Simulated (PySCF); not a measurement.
PySCF job for C2H9BN2O, SMILES N(C)(B(O)N)C, PBE/def2-TZVP. Coordinates come from a ωB97X-D3(BJ)/def2-SVP optimisation. The values are those of a single conformer.

```python
import numpy as np
from pyscf import gto, scf, dft, lo
from pyscf.data import radii
from pyscf.prop.polarizability import rks as pol

mol = gto.M(
    atom='''
    B    -0.43412467   -0.11136731   -0.65223739
    O    -0.58567473   -1.35294976   -1.25191855
    H    -0.34666533   -2.07845294   -0.66969077
    N    -1.09629946    0.98361389   -1.28138938
    H    -1.63968430    0.82282627   -2.11881253
    H    -0.85030318    1.95091212   -1.13145730
    N     0.33227931    0.05685288    0.55347986
    C     1.28005484   -0.92049317    1.03438021
    C     0.30500285    1.27752551    1.32525616
    H     2.29479504   -0.48753797    1.13021610
    H     1.00228344   -1.32442309    2.02818460
    H     1.36350909   -1.76440021    0.33329113
    H     0.21289553    1.05871256    2.40578080
    H     1.22103731    1.88863375    1.19283757
    H    -0.56405163    1.88870275    1.04373421
    ''',
    basis='def2-TZVP',
    charge=0,
    spin=0,
    max_memory=1600,
    verbose=4,
)
mf = dft.RKS(mol, xc='pbe').density_fit(auxbasis='def2-universal-jkfit')
mf.grids.level = 3
mf.conv_tol = 1e-10
mf.max_cycle = 100
mf.kernel()
mf.analyze()

dm = mf.make_rdm1()
dma, dmb = (dm[0], dm[1]) if dm.ndim == 3 else (dm / 2, dm / 2)
S, Zs, sl = mol.intor('int1e_ovlp'), mol.atom_charges(), mol.aoslice_by_atom()[:, 2:]
def atom_sum(d, blocks=sl):
    return np.array([d[p0:p1].sum() for p0, p1 in blocks])
pop = {'Mulliken': (atom_sum(np.diag(dma @ S)), atom_sum(np.diag(dmb @ S)))}
for name, c in (('lowdin', lo.orth_ao(mol, 'lowdin', pre_orth_ao=None)), ('meta_lowdin', lo.orth_ao(mol, 'meta_lowdin'))):
    c = S @ c
    pop[name] = (atom_sum(np.diag(c.T @ dma @ c)), atom_sum(np.diag(c.T @ dmb @ c)))
orbo = mf.mo_coeff[:, mf.mo_occ > 0]
c = S @ lo.vec_lowdin(lo.iao.iao(mol, orbo), S)
ref = lo.iao.reference_mol(mol).aoslice_by_atom()[:, 2:]
pop['IAO'] = (atom_sum(np.diag(c.T @ dma @ c), ref), atom_sum(np.diag(c.T @ dmb @ c), ref))
for name, (a, b) in pop.items():
    print(name, 'charges', (Zs - a - b).round(4), 'spin', (a - b).round(4))
PS, RS = (dma + dmb) @ S, (dma - dmb) @ S
mayer = np.array([[(PS[a:b, c:d] * PS[c:d, a:b].T + RS[a:b, c:d] * RS[c:d, a:b].T).sum() for c, d in sl] for a, b in sl])
c = S @ lo.orth_ao(mol, 'lowdin', pre_orth_ao=None)
wa, wb = c.T @ dma @ c, c.T @ dmb @ c
wiberg = np.array([[2 * (wa[a:b, e:f]**2 + wb[a:b, e:f]**2).sum() for e, f in sl] for a, b in sl])
for i in range(mol.natm):
    for j in range(i):
        if max(mayer[i, j], wiberg[i, j]) > 0.1:
            print(f'bond order {mol.atom_symbol(j)}{j + 1}-{mol.atom_symbol(i)}{i + 1}: Mayer {mayer[i, j]:.3f}, Wiberg (Lowdin) {wiberg[i, j]:.3f}')
# multipoles about the centre of nuclear charge
Zn = np.array([gto.charge(mol.atom_pure_symbol(i)) for i in range(mol.natm)])
O = Zn @ mol.atom_coords() / Zn.sum()
R = mol.atom_coords() - O
with mol.with_common_orig(O):
    r, rr = mol.intor('int1e_r'), mol.intor('int1e_rr').reshape(3, 3, mol.nao, mol.nao)
dip = (Zs @ R - np.einsum('xij,ij->x', r, dma + dmb)) * 2.541746473
q2 = np.einsum('a,ax,ay->xy', Zs, R, R) - np.einsum('xyij,ij->xy', rr, dma + dmb)
quad = (1.5 * q2 - 0.5 * np.trace(q2) * np.eye(3)) * 1.3450342
print('dipole / D', dip.round(4), 'traceless quadrupole (Buckingham) / D A', quad.round(4))
# charges fitted to the electrostatic potential on shells of 1.4 to 2.0 van der Waals radii
rv = radii.VDW[Zn]
leb = dft.LebedevGrid.MakeAngularGrid(50)[:, :3]
pts = np.vstack([p for s in (1.4, 1.6, 1.8, 2.0) for i in range(mol.natm) for p in [mol.atom_coord(i) + s * rv[i] * leb]
                 for p in [p[(np.linalg.norm(p[:, None] - mol.atom_coords(), axis=2) >= s * rv - 1e-6).all(1)]]])
A = 1 / np.linalg.norm(pts[:, None] - mol.atom_coords(), axis=2)
V = A @ Zs - np.hstack([np.einsum('gij,ij->g', mol.intor('int1e_grids', grids=p), dma + dmb) for p in np.array_split(pts, 40)])
n = mol.natm
esp = np.linalg.solve(np.block([[A.T @ A, np.ones((n, 1))], [np.ones((1, n)), np.zeros((1, 1))]]), np.r_[A.T @ V, mol.charge])[:n]
print('ESP charges', esp.round(4))
p = pol.Polarizability(mf)
p.max_cycle_cphf = 60
try:
    alpha = p.polarizability()
except RuntimeError as err:
    print('polarisability failed:', err)
```

Program output:

```
PySCF version 2.14.0

[INPUT] verbose = 4
[INPUT] num. atoms = 15
[INPUT] num. electrons = 48
[INPUT] charge = 0
[INPUT] spin (= nelec alpha-beta = 2S) = 0
[INPUT] symmetry False subgroup None
[INPUT] Mole.unit = angstrom
[INPUT] Symbol           X                Y                Z      unit          X                Y                Z       unit  Magmom
[INPUT]  1 B     -0.434124670000  -0.111367310000  -0.652237390000 AA   -0.820376730217  -0.210453715130  -1.232550035301 Bohr   0.0
[INPUT]  2 O     -0.585674730000  -1.352949760000  -1.251918550000 AA   -1.106764837779  -2.556704506696  -2.365783189763 Bohr   0.0
[INPUT]  3 H     -0.346665330000  -2.078452940000  -0.669690770000 AA   -0.655102530582  -3.927706819397  -1.265532143449 Bohr   0.0
[INPUT]  4 N     -1.096299460000   0.983613890000  -1.281389380000 AA   -2.071705729909   1.858760864418  -2.421474987126 Bohr   0.0
[INPUT]  5 H     -1.639684300000   0.822826270000  -2.118812530000 AA   -3.098554257749   1.554916298397  -4.003975390997 Bohr   0.0
[INPUT]  6 H     -0.850303180000   1.950912120000  -1.131457300000 AA   -1.606840133047   3.686689599895  -2.138144418640 Bohr   0.0
[INPUT]  7 N      0.332279310000   0.056852880000   0.553479860000 AA    0.627916892759   0.107436372593   1.045925350863 Bohr   0.0
[INPUT]  8 C      1.280054840000  -0.920493170000   1.034380210000 AA    2.418953072024  -1.739479990833   1.954695305570 Bohr   0.0
[INPUT]  9 C      0.305002850000   1.277525510000   1.325256160000 AA    0.576371853712   2.414173331045   2.504371187293 Bohr   0.0
[INPUT] 10 H      2.294795040000  -0.487537970000   1.130216100000 AA    4.336534137610  -0.921313238626   2.135798890574 Bohr   0.0
[INPUT] 11 H      1.002283440000  -1.324423090000   2.028184600000 AA    1.894041200787  -2.502796913150   3.832713424061 Bohr   0.0
[INPUT] 12 H      1.363509090000  -1.764400210000   0.333291130000 AA    2.576658748455  -3.334233171025   0.629828955447 Bohr   0.0
[...]
pop of  0 B 5s            0.00093
pop of  0 B 2px           0.66190
pop of  0 B 2py           0.64861
pop of  0 B 2pz           0.68192
pop of  0 B 3px           0.00444
pop of  0 B 3py           0.00961
pop of  0 B 3pz           0.00855
pop of  0 B 4px           0.00130
pop of  0 B 4py           0.00228
pop of  0 B 4pz           0.00138
pop of  0 B 3dxy          0.00491
pop of  0 B 3dyz          0.00346
pop of  0 B 3dz^2         0.00506
pop of  0 B 3dxz          0.00181
pop of  0 B 3dx2-y2       0.00242
pop of  0 B 4dxy          0.00025
pop of  0 B 4dyz          0.00078
pop of  0 B 4dz^2         0.00050
pop of  0 B 4dxz          0.00032
pop of  0 B 4dx2-y2       0.00033
pop of  0 B 4f-3          0.00053
pop of  0 B 4f-2          0.00045
pop of  0 B 4f-1          0.00017
pop of  0 B 4f+0          0.00020
pop of  0 B 4f+1          0.00049
pop of  0 B 4f+2          0.00043
pop of  0 B 4f+3          0.00044
pop of  1 O 1s            1.99993
pop of  1 O 2s            1.57487
pop of  1 O 3s            0.00349
pop of  1 O 4s            0.00089
pop of  1 O 5s            0.00002
pop of  1 O 2px           1.80320
pop of  1 O 2py           1.41229
pop of  1 O 2pz           1.71289
pop of  1 O 3px           0.00451
pop of  1 O 3py           0.00533
pop of  1 O 3pz           0.00336
pop of  1 O 4px           0.00016
pop of  1 O 4py           0.00007
pop of  1 O 4pz           0.00031
pop of  1 O 3dxy          0.00049
pop of  1 O 3dyz          0.00332
pop of  1 O 3dz^2         0.00211
pop of  1 O 3dxz          0.00241
pop of  1 O 3dx2-y2       0.00174
pop of  1 O 4dxy          0.00003
pop of  1 O 4dyz          0.00016
pop of  1 O 4dz^2         0.00016
pop of  1 O 4dxz          0.00019
pop of  1 O 4dx2-y2       0.00025
pop of  1 O 4f-3          0.00022
pop of  1 O 4f-2          0.00006
pop of  1 O 4f-1          0.00006
pop of  1 O 4f+0          0.00013
pop of  1 O 4f+1          0.00003
pop of  1 O 4f+2          0.00046
pop of  1 O 4f+3          0.00021
pop of  2 H 1s            0.64669
pop of  2 H 2s            0.00647
pop of  2 H 3s            0.00583
pop of  2 H 2px           0.00187
pop of  2 H 2py           0.00071
pop of  2 H 2pz           0.00129
pop of  3 N 1s            1.99989
pop of  3 N 2s            1.24196
pop of  3 N 3s            0.00220
pop of  3 N 4s            0.00107
pop of  3 N 5s            0.00003
pop of  3 N 2px           1.54756
pop of  3 N 2py           1.26201
pop of  3 N 2pz           1.42388
pop of  3 N 3px           0.01407
pop of  3 N 3py           0.00207
pop of  3 N 3pz           0.00852
pop of  3 N 4px           0.00068
pop of  3 N 4py           0.00063
pop of  3 N 4pz           0.00056
pop of  3 N 3dxy          0.00068
pop of  3 N 3dyz          0.00025
pop of  3 N 3dz^2         0.00075
pop of  3 N 3dxz          0.00209
pop of  3 N 3dx2-y2       0.00108
pop of  3 N 4dxy          0.00008
pop of  3 N 4dyz          0.00006
pop of  3 N 4dz^2         0.00010
pop of  3 N 4dxz          0.00023
pop of  3 N 4dx2-y2       0.00019
pop of  3 N 4f-3          0.00027
pop of  3 N 4f-2          0.00029
pop of  3 N 4f-1          0.00016
pop of  3 N 4f+0          0.00022
pop of  3 N 4f+1          0.00055
pop of  3 N 4f+2          0.00035
pop of  3 N 4f+3          0.00039
pop of  4 H 1s            0.74680
pop of  4 H 2s            0.00579
pop of  4 H 3s            0.00422
pop of  4 H 2px           0.00117
pop of  4 H 2py           0.00010
pop of  4 H 2pz           0.00090
pop of  5 H 1s            0.75556
pop of  5 H 2s            0.00471
pop of  5 H 3s            0.00398
pop of  5 H 2px           0.00115
pop of  5 H 2py           0.00055
pop of  5 H 2pz           0.00073
pop of  6 N 1s            1.99989
pop of  6 N 2s            1.19381
pop of  6 N 3s            0.00203
pop of  6 N 4s            0.00042
pop of  6 N 5s            0.00001
pop of  6 N 2px           1.43042
pop of  6 N 2py           1.18989
pop of  6 N 2pz           1.36519
pop of  6 N 3px           0.00646
pop of  6 N 3py           0.00336
pop of  6 N 3pz           0.00410
pop of  6 N 4px           0.00012
pop of  6 N 4py           0.00011
pop of  6 N 4pz           0.00014
pop of  6 N 3dxy          0.00085
pop of  6 N 3dyz          0.00076
pop of  6 N 3dz^2         0.00041
pop of  6 N 3dxz          0.00134
pop of  6 N 3dx2-y2       0.00047
pop of  6 N 4dxy          0.00017
pop of  6 N 4dyz          0.00023
pop of  6 N 4dz^2         0.00010
pop of  6 N 4dxz          0.00025
pop of  6 N 4dx2-y2       0.00012
pop of  6 N 4f-3          0.00019
pop of  6 N 4f-2          0.00024
pop of  6 N 4f-1          0.00008
pop of  6 N 4f+0          0.00022
pop of  6 N 4f+1          0.00043
pop of  6 N 4f+2          0.00035
pop of  6 N 4f+3          0.00014
pop of  7 C 1s            1.99985
pop of  7 C 2s            1.02752
pop of  7 C 3s            0.00232
pop of  7 C 4s            0.00077
pop of  7 C 5s            0.00004
pop of  7 C 2px           1.04322
pop of  7 C 2py           1.03598
pop of  7 C 2pz           1.11287
pop of  7 C 3px           0.00347
pop of  7 C 3py           0.00305
pop of  7 C 3pz           0.00245
pop of  7 C 4px           0.00054
pop of  7 C 4py           0.00042
pop of  7 C 4pz           0.00042
pop of  7 C 3dxy          0.00141
pop of  7 C 3dyz          0.00165
pop of  7 C 3dz^2         0.00114
pop of  7 C 3dxz          0.00068
pop of  7 C 3dx2-y2       0.00212
pop of  7 C 4dxy          0.00014
pop of  7 C 4dyz          0.00022
pop of  7 C 4dz^2         0.00013
pop of  7 C 4dxz          0.00010
pop of  7 C 4dx2-y2       0.00020
pop of  7 C 4f-3          0.00045
pop of  7 C 4f-2          0.00023
pop of  7 C 4f-1          0.00057
pop of  7 C 4f+0          0.00022
pop of  7 C 4f+1          0.00020
pop of  7 C 4f+2          0.00015
pop of  7 C 4f+3          0.00012
pop of  8 C 1s            1.99985
pop of  8 C 2s            1.02758
pop of  8 C 3s            0.00235
pop of  8 C 4s            0.00076
pop of  8 C 5s            0.00004
pop of  8 C 2px           1.13981
pop of  8 C 2py           0.97941
pop of  8 C 2pz           1.07415
pop of  8 C 3px           0.00233
pop of  8 C 3py           0.00354
pop of  8 C 3pz           0.00268
pop of  8 C 4px           0.00042
pop of  8 C 4py           0.00048
pop of  8 C 4pz           0.00049
pop of  8 C 3dxy          0.00172
pop of  8 C 3dyz          0.00138
pop of  8 C 3dz^2         0.00155
pop of  8 C 3dxz          0.00096
pop of  8 C 3dx2-y2       0.00116
pop of  8 C 4dxy          0.00025
pop of  8 C 4dyz          0.00008
pop of  8 C 4dz^2         0.00026
pop of  8 C 4dxz          0.00009
pop of  8 C 4dx2-y2       0.00008
pop of  8 C 4f-3          0.00078
pop of  8 C 4f-2          0.00004
pop of  8 C 4f-1          0.00031
pop of  8 C 4f+0          0.00067
pop of  8 C 4f+1          0.00007
pop of  8 C 4f+2          0.00004
pop of  8 C 4f+3          0.00003
pop of  9 H 1s            0.88784
pop of  9 H 2s            0.00378
pop of  9 H 3s            0.00262
pop of  9 H 2px           0.00054
pop of  9 H 2py           0.00028
pop of  9 H 2pz           0.00006
pop of  10 H 1s           0.89225
pop of  10 H 2s           0.00366
pop of  10 H 3s           0.00260
pop of  10 H 2px          0.00019
pop of  10 H 2py          0.00016
pop of  10 H 2pz          0.00055
pop of  11 H 1s           0.88210
pop of  11 H 2s           0.00403
pop of  11 H 3s           0.00237
pop of  11 H 2px          0.00019
pop of  11 H 2py          0.00041
pop of  11 H 2pz          0.00027
pop of  12 H 1s           0.88675
pop of  12 H 2s           0.00361
pop of  12 H 3s           0.00254
pop of  12 H 2px          0.00007
pop of  12 H 2py          0.00016
pop of  12 H 2pz          0.00060
pop of  13 H 1s           0.89703
pop of  13 H 2s           0.00384
pop of  13 H 3s           0.00258
pop of  13 H 2px          0.00053
pop of  13 H 2py          0.00026
pop of  13 H 2pz          0.00013
pop of  14 H 1s           0.87332
pop of  14 H 2s           0.00419
pop of  14 H 3s           0.00254
pop of  14 H 2px          0.00045
pop of  14 H 2py          0.00027
pop of  14 H 2pz          0.00013
 [note: PySCF takes these on meta-Lowdin orbitals]
 ** Mulliken atomic charges  **
charge of    0B =      0.28598
charge of    1O =     -0.53333
charge of    2H =      0.33713
charge of    3N =     -0.51289
charge of    4H =      0.24103
charge of    5H =      0.23332
charge of    6N =     -0.20232
charge of    7C =     -0.24265
charge of    8C =     -0.24337
charge of    9H =      0.10490
charge of   10H =      0.10059
charge of   11H =      0.11062
charge of   12H =      0.10627
charge of   13H =      0.09563
charge of   14H =      0.11909
Dipole moment(X, Y, Z, Debye):  0.69006,  0.55086,  1.05029
Mulliken charges [ 0.2292 -0.4288  0.2919 -0.5303  0.228   0.2189 -0.0534 -0.3114 -0.3136
  0.1122  0.1196  0.0962  0.1126  0.1118  0.1172] spin [0. 0. 0. 0. 0. 0. 0. 0. 0. 0. 0. 0. 0. 0. 0.]
lowdin charges [-1.0067  0.1694  0.1903  0.0206  0.1801  0.1697  0.1851 -0.3067 -0.3023
  0.1158  0.1117  0.1212  0.1158  0.1099  0.1262] spin [0. 0. 0. 0. 0. 0. 0. 0. 0. 0. 0. 0. 0. 0. 0.]
meta_lowdin charges [ 0.286  -0.5333  0.3371 -0.5129  0.241   0.2333 -0.2023 -0.2427 -0.2434
  0.1049  0.1006  0.1106  0.1063  0.0956  0.1191] spin [0. 0. 0. 0. 0. 0. 0. 0. 0. 0. 0. 0. 0. 0. 0.]
IAO charges [ 0.3823 -0.5667  0.3556 -0.6199  0.2758  0.2667 -0.2773 -0.3087 -0.3105
  0.1327  0.128   0.1377  0.1343  0.1227  0.1473] spin [0. 0. 0. 0. 0. 0. 0. 0. 0. 0. 0. 0. 0. 0. 0.]
bond order B1-O2: Mayer 1.261, Wiberg (Lowdin) 1.891
bond order B1-H3: Mayer 0.019, Wiberg (Lowdin) 0.142
bond order O2-H3: Mayer 0.888, Wiberg (Lowdin) 0.962
bond order B1-N4: Mayer 1.242, Wiberg (Lowdin) 1.733
bond order O2-N4: Mayer 0.002, Wiberg (Lowdin) 0.109
bond order B1-H5: Mayer 0.026, Wiberg (Lowdin) 0.132
bond order N4-H5: Mayer 0.916, Wiberg (Lowdin) 0.901
bond order B1-H6: Mayer 0.015, Wiberg (Lowdin) 0.125
bond order N4-H6: Mayer 0.924, Wiberg (Lowdin) 0.910
bond order B1-N7: Mayer 1.244, Wiberg (Lowdin) 1.465
bond order O2-N7: Mayer -0.024, Wiberg (Lowdin) 0.102
bond order N4-N7: Mayer -0.005, Wiberg (Lowdin) 0.116
bond order B1-C8: Mayer 0.025, Wiberg (Lowdin) 0.224
bond order N7-C8: Mayer 0.978, Wiberg (Lowdin) 1.284
bond order B1-C9: Mayer 0.022, Wiberg (Lowdin) 0.224
bond order N7-C9: Mayer 0.970, Wiberg (Lowdin) 1.277
bond order C8-C9: Mayer 0.016, Wiberg (Lowdin) 0.182
bond order C8-H10: Mayer 0.952, Wiberg (Lowdin) 0.910
bond order C8-H11: Mayer 0.958, Wiberg (Lowdin) 0.917
bond order C8-H12: Mayer 0.970, Wiberg (Lowdin) 0.896
bond order C9-H13: Mayer 0.959, Wiberg (Lowdin) 0.910
bond order C9-H14: Mayer 0.956, Wiberg (Lowdin) 0.918
bond order C9-H15: Mayer 0.969, Wiberg (Lowdin) 0.897
dipole / D [0.6901 0.5509 1.0503] traceless quadrupole (Buckingham) / D A [[-3.0136 -2.8388  2.0039]
 [-2.8388  5.8296 -4.5506]
 [ 2.0039 -4.5506 -2.816 ]]
ESP charges [ 0.5245 -0.6175  0.3798 -1.0655  0.4386  0.3897  0.0784 -0.5417 -0.5077
  0.1687  0.145   0.1485  0.154   0.142   0.1632]
Isotropic polarizability 62.2925196753
Polarizability anisotropy 6.49041147417
 [note: PySCF takes this from the diagonal elements only, so it depends on the axes; the off-diagonal elements (xy -3.56, xz 10.52, yz 0.77 bohr^3) make the rotation-invariant anisotropy much larger]
```

The calculation finished and met its thresholds.
